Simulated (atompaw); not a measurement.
# PBE PAW (atompaw) dataset for mendelevium, scalar-relativistic all-electron reference.

* Element: Md (Z = 101)
* Generator: atompaw 4.2.0.5
* Type: PAW
* Functional: PBE
* Relativity: scalar-relativistic
* Frozen core: [Rn]
* Valence charge: 15
* Reference configuration: 5f13 6d0 7s1.5 7p0.5
* Partial waves: 7s (bound): rc 3.00 bohr; 7s channel at 0.6 Ry: rc 3.00 bohr; 7p (bound): rc 3.00 bohr; 7p channel at 0.95 Ry: rc 3.00 bohr; 6d (bound, empty): rc 3.00 bohr; 6d channel at 0.65 Ry: rc 3.00 bohr; 5f (bound): rc 1.45 bohr; 5f channel at 3.55 Ry: rc 1.45 bohr
* Local potential: bessel scheme, radius 2.35 bohr
* Core correction: smooth core density matched at 1.75 bohr
* Augmentation charge: besselshape compensation charge, radius 2.80 bohr; PAW radius 3.00 bohr; waves and projectors: custom rrkj vanderbiltortho

All-electron outer shells of the reference configuration (PBE, scalar-relativistic, ld1.x):

| shell | level (eV) | outermost node (bohr) | outermost maximum (bohr) |
| --- | --- | --- | --- |
| 6s | -63.08 | 0.65 | 1.12 |
| 6p | -26.31 | 0.75 | 1.38 |
| 5f | -6.43 | 0.36 | 0.81 |
| 7s | -4.73 | 1.47 | 3.11 |
| 7p | -1.26 | 1.96 | 4.94 |
| 6d | -1.04 | 0.89 | 2.36 |

What the tests gave:

| Item | Value |
| --- | --- |
| Cutoffs needed | 100 Ry and 160 Ry (the cutoffs (Ry, on a coarse ladder) from which the occupation-weighted sum of valence levels, in a spherical-Bessel basis at the reference potential, stays within 10 and 1 mRy of its value at 400 Ry) |
| Ghost test | ghost state, extra bound levels that the all-electron valence spectrum of the same l lacks: p at -36.7 eV; a true bound ghost makes a file unfit for plane-wave use (spherical-Bessel basis up to 400 Ry, 20 bohr box) |
| Lowest eigenvalue of the overlap operator | 0.01 (p channel) |
| Overlap eigenvalues printed by atompaw (projector basis) | 0.00738, 0.0197, 0.0381, 0.159, 4.8, 8.07, 202, 681 |
| Share of each valence orbital outside the PAW sphere | 7s 68 %, 7p 95 %, 6d 60 %, 5f 1 % |

Generation and tests took about 86 s on one core of a shared server CPU.
